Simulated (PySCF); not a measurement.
**NMR parameters of Hf(1,3-C5H3Me2)Cl3**

Hf(1,3-C5H3Me2)Cl3, C7H9Cl3Hf, point group C1.

Bonds: Hf1-C3, Hf1-C4, Hf1-C5, Hf1-C7, Hf1-C8, Hf1-Cl18, Hf1-Cl19, Hf1-Cl20, C2-C3, C3-C4, C3-C8, C4-C5, C5-C6, C5-C7, C7-C8. C2 carries H9, H10, H11; C4 carries H12; C6 carries H13, H14, H15; C7 carries H16; C8 carries H17.

GIAO calculations in PySCF on the PBE0-D3(BJ)/def2-SVP structure: isolated species, scalar relativity only through the core potential, equivalent atoms averaged; basis pcSseg-1 (def2-TZVP on Hf).

(1) Give the isotropic shieldings (ppm) with B3LYP, PBE0.

(2) And the chemical shifts, against references computed in the same way?

(3) Which part of the shielding of Cl18/Cl19/Cl20 depends on the functional?

Answers

(1) 
| atoms | environment | B3LYP | PBE0 |
| --- | --- | --- | --- |
| Cl18/Cl19/Cl20 | chlorine bonded to Hf | 567 | 591 |
| C3/C5 | carbon bonded to 3 C, Hf | 44.7 | 51.4 |
| C4 | carbon bonded to 2 C, Hf, H | 56.8 | 62.9 |
| C7/C8 | carbon bonded to 2 C, Hf, H | 58.3 | 64.3 |
| C2/C6 | carbon bonded to C, 3 H | 161.9 | 167.3 |
| H16/H17 | hydrogen on a carbon bonded to 2 C, Hf | 25.09 | 24.86 |
| H12 | hydrogen on a carbon bonded to 2 C, Hf | 25.15 | 24.91 |
| H9/H10/H11/H13/H14/H15 | hydrogen on a carbon bonded to C | 29.06 | 28.93 |
| HOMO–LUMO gap (eV) | – | 5.52 | 5.93 |

(2) 
```
                 atoms  nucleus, reference  B3LYP   PBE0
        Cl18/Cl19/Cl20      $^{35}$Cl, HCl    363    352
                 C3/C5       $^{13}$C, TMS  134.5  133.0
                    C4       $^{13}$C, TMS  122.4  121.6
                 C7/C8       $^{13}$C, TMS  120.9  120.1
                 C2/C6       $^{13}$C, TMS   17.4   17.1
               H16/H17        $^{1}$H, TMS   6.29   6.40
                   H12        $^{1}$H, TMS   6.24   6.36
H9/H10/H11/H13/H14/H15        $^{1}$H, TMS   2.32   2.33
```

(3) Diamagnetic: B3LYP 1151, PBE0 1150 ppm; paramagnetic: B3LYP -584, PBE0 -559 ppm. The diamagnetic part, set mainly by inner electrons, hardly moves; the paramagnetic part goes with low-lying magnetically allowed excitations and carries the spread.

Hf is described by an effective core potential, so it has no shielding of its own here; spin–orbit effects on the atoms bonded to it, which can be large, are absent, and the values of these neighbours are rough. The averaged Cl atoms aren't alike in the static structure (σ from 558 to 580 ppm); the average presumes fast exchange among these sites.

Wall-clock times with 20 atoms in the input: B3LYP/pcSseg-1 Hf:def2-TZVP NMR shielding, 2.1 min; PBE0/pcSseg-1 Hf:def2-TZVP NMR shielding, 2.8 min. They ran on one thread of AMD EPYC. Each time covers all that its run computed. The hosts were shared with other jobs.
